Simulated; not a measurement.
# Worked example: SiH2(CH3)Br + C4H11N → SiH2(CH3)(NH2) + C4H9Br

Species: SiH2(CH3)Br, singlet; C4H11N (butylamine) `CCCCN`, singlet; SiH2(CH3)(NH2), singlet; C4H9Br (1-bromobutane) `CCCCBr`, singlet. The partners trade Br for NH2: Si–Br and C–NH2 bonds give way to Si–NH2 and C–Br.

Shapes, held fixed at every level: PBE0-D4/def2-TZVP. Flexible molecules stand in one conformer, not always the lowest. Programs: an electronic-structure code. Electronic energies: no zero-point or thermal term.

At CCSD(T)/def2-TZVPP; 1 Eh = 2625.50 kJ/mol:

| species | energy (Eh) |
| --- | --- |
| SiH2(CH3)Br | -2902.854605 |
| C4H11N | -213.422660 |
| SiH2(CH3)(NH2) | -386.002384 |
| C4H9Br | -2730.266627 |

Q: Work out ΔE of the reaction at this level.

A: 
1. Products less reactants: (-386.002384) + (-2730.266627) − [(-2902.854605) + (-213.422660)] = 0.008254 Eh = +21.7 kJ/mol.

Other levels give +20.5 (B2PLYP/def2-TZVPP) to +29.2 kJ/mol (PBE0-D4/def2-TZVPP). No measured value is set beside it here. Relativity is left out for Br. Outer-core shells of Br are correlated in most correlated rows, in sets that cover them unevenly.

Timing: 23 timed runs behind this (inputs of 8 to 16 atoms) took 1.1 s to 2.9 min of wall time each (median 4.6 s), on 2 to 4 threads of AMD EPYC 7R13 or Intel Xeon 6975P-C (where recorded), plus one NVIDIA H100 GPU for 6 of the runs. Some hosts and some GPUs were shared, and the program was a development build.
